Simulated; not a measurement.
Species: In+. Configuration: [Kr] 4d10 4f2 (not the ground configuration).

Calculated with a radial shooting solver on a logarithmic mesh with Libxc functionals: non-relativistic Kohn-Sham, Wu-Cohen GGA, spin-unpolarised, spherical densities, point nucleus; relativity is left out, which matters for an element this heavy.

Energy parts (hartree):
| part | energy |
|---|---|
| total | -5740.00198 |
| kinetic | 5737.73339 |
| electron-nucleus | -13624.15029 |
| Hartree | 2300.86658 |
| exchange-correlation | -154.45166 |

Orbitals (lengths in bohr, moments of r in powers of bohr; <r^-3> diverges for s and p1/2):
1s: occ. 2; eigenvalue (hartree) -985.3757
2s: occ. 2; eigenvalue (hartree) -144.9057
2p: occ. 6; eigenvalue (hartree) -135.4020; <r^-3> 3801
3s: occ. 2; eigenvalue (hartree) -27.96875
3p: occ. 6; eigenvalue (hartree) -24.07484; <r^-3> 684.0
3d: occ. 10; eigenvalue (hartree) -16.84886; <r^-3> 108.3
4s: occ. 2; eigenvalue (hartree) -4.78334
4p: occ. 6; eigenvalue (hartree) -3.51150; <r^-3> 119.7
4d: occ. 10; eigenvalue (hartree) -1.42979; <r^-3> 12.69
4f: occ. 2; eigenvalue (hartree) -0.11541; <r^-3> 0.01417

The highest occupied level is 4f at -3.141 eV. Virial ratio -V/T = 2.00040. Summed over all electrons, <r^2> = 122.8 bohr^2, which gives a Langevin (diamagnetic) susceptibility term of -97.2 x 10^-6 cm^3/mol.

The calculation behind this needed 0.09 s of wall time on one thread (processor not recorded).
